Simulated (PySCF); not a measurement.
Ac: ionisation energy

Ac [Rn] 6d1 7s2 (2D) → Ac⁺ [Rn] 7s2 (1S), as a difference of total energies. Computed with PySCF 2.14 in ANO-RCC-VTZP (9s8p6d4f2g1h, 120 functions), with the spin-free X2C one-electron Hamiltonian (Gaussian nucleus). Correlated levels: valence: [Xe] 4f14 5d10 frozen. The calculations carry no spin-orbit coupling.

| method | ionisation energy (eV) | plus first-order spin-orbit estimate | error of that sum (eV) |
| --- | --- | --- | --- |
| UHF | 4.505 | 4.714 | -0.666 |
| MP2 (valence) | 4.969 | 5.178 | -0.202 |
| SCS-MP2 (valence) | 4.887 | 5.096 | -0.284 |
| CCSD (valence) | 5.098 | 5.307 | -0.073 |
| CCSD(T) (valence) | 5.164 | 5.374 | -0.006 |

Reference: 5.380 eV (measured; NIST Atomic Spectra Database, ionization energies).

A first-order spin-orbit estimate (lowest level to lowest level, LS coupling) adds 0.209 eV.

Errors of the correlated levels include the incompleteness of this basis and the frozen core.

The coupled-cluster amplitudes are large for Ac (T1 above 0.03 or a double amplitude above 0.15), so a single reference is strained.
